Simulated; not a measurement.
Reactions of CH8FNSi2 (`FCN[SiH2][SiH3]`).

Computed with an electronic-structure code on PBE0-D4/def2-TZVP structures; ΔE is electronic, products minus reactants. CCSD(T)/CBS is the MP2 limit (def2-TZVPP, def2-QZVPP) plus CCSD(T) − MP2 in def2-TZVPP, frozen cores. This one scheme is used for every species. DFT in def2-TZVPP. Elements past krypton have def2 core potentials. For I outer-core shells are correlated without core-valence functions, which leaves a few kJ/mol of doubt a bond. One conformer a species, not always the lowest.

```
                                                                               reaction  r2SCAN-D4 (eV)  PBE0-D4 (eV)  CCSD(T)/CBS(def2) (eV)
                                  `FCN[SiH2][SiH3]` + `CBO` → `CBO[SiH2][SiH3]` + `NCF`           -0.36         -0.33                   -0.37
               `FCN[SiH2][SiH3]` + `C[O][AlH][SH]` → `C[O][AlH][S][SiH3]` + `FCN[SiH3]`           -0.60         -0.57                   -0.66
                   `FCN[SiH2][SiH3]` + `[NH2][AlH2]` → `[AlH2][NH][SiH2][SiH3]` + `NCF`           -0.11         -0.13                   -0.12
                                     `FCN[SiH2][SiH3]` + HCl → `[SiH3][SiH2]Cl` + `NCF`           -0.60         -0.60                   -0.57
                                          `FCN[SiH2][SiH3]` + H–F → `FCN[SiH2]F` + SiH₄           -1.59         -1.43                   -1.60
                              `FCN[SiH2][SiH3]` + `C=CC` → `C=C(C)[SiH2][SiH3]` + `NCF`            0.38          0.34                    0.39
                   `FCN[SiH2][SiH3]` + `[AlH2][I]` → `F[CH2][AlH][I]` + `N[SiH2][SiH3]`           -0.06         -0.06                   -0.09
`FCN[SiH2][SiH3]` + `[CH3][Al]([SiH3])[BH]O` → `C[SiH2]NCF` + `O[BH][Al]([SiH3])[SiH3]`           -0.23         -0.24                   -0.22
                                            `FCN[SiH2][SiH3]` + H₂ → `FCN[SiH3]` + SiH₄           -0.15         -0.14                   -0.23
                                                `FCN[SiH2][SiH3]` → `CN([SiH3])[SiH2]F`           -2.50         -2.39                   -2.70
```

Largest T1 diagnostic: 0.015, for `O[BH][Al]([SiH3])[SiH3]`.

Wall-clock times of runs on species here (2 to 15 atoms): PBE0-D4/def2-TZVPP single point (24 runs), 0.05 to 7.5 s each on 2 to 4 threads; CCSD(T)/def2-QZVPP single point (7 runs), 0.15 to 77 s each on 2 to 4 threads, plus one NVIDIA H100 GPU for one of the runs; MP2/def2-QZVPP single point (17 runs), 6 to 54 s each on 2 to 4 threads; CCSD(T)/def2-TZVPP single point (24 runs), 0.1 s to 18 min each on 2 to 4 threads, plus one NVIDIA H100 GPU for one of the runs. They ran on various AMD EPYC, Arm Neoverse and Intel Xeon processors (where recorded). Some hosts and some GPUs were shared, so the times are rough. The program was a development build.
